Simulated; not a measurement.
Charge is removed step by step from the 4p down level of No45+, starting from [Ar] 3d10 4s2 4p(up 3, down 3) 4d10 4f11. All-electron calculation, scalar-relativistic Kohn-Sham, SCAN, spin-polarised, spherical densities, finite nucleus; open shells are filled with parallel spins first (spin-orbit coupling, left out, can overturn this in heavy ions); meta-GGA in the generalised Kohn-Sham scheme; Fermi nuclear charge, rms radius 5.9 fm (estimated from 0.836 A^(1/3) + 0.57 fm). Program: a radial shooting solver on a logarithmic mesh with Libxc functionals.

| removed (e) | E - E(0) (eV) | eigenvalue (eV) | E minus straight line (eV) |
|---|---|---|---|
| 0 | 0.000 | -3194.6 | 0.000 |
| 0.25 | 800.00 | -3213.1 | -6.951 |
| 0.5 | 1604.6 | -3231.7 | -9.259 |
| 0.75 | 2413.9 | -3250.2 | -6.938 |
| 1 | 3227.8 | -3268.6 | 0.000 |

Removing the whole electron costs 3227.8 eV by Delta-SCF, against 3194.6 eV from minus the eigenvalue at the starting occupation. Slater's transition state (half an electron removed) gives 3231.7 eV. Integrating minus the eigenvalue over the occupation (Janak's theorem) gives 3231.6 eV. In this scalar-relativistic scheme the density is built from large components alone, so the theorem holds only approximately. The mean slope of the eigenvalue, de/dn, is 74.0 eV per electron.

Run times: 5 timed runs behind this took 0.34 to 0.35 s of wall time each (median 0.34 s), on one thread (processor not recorded).
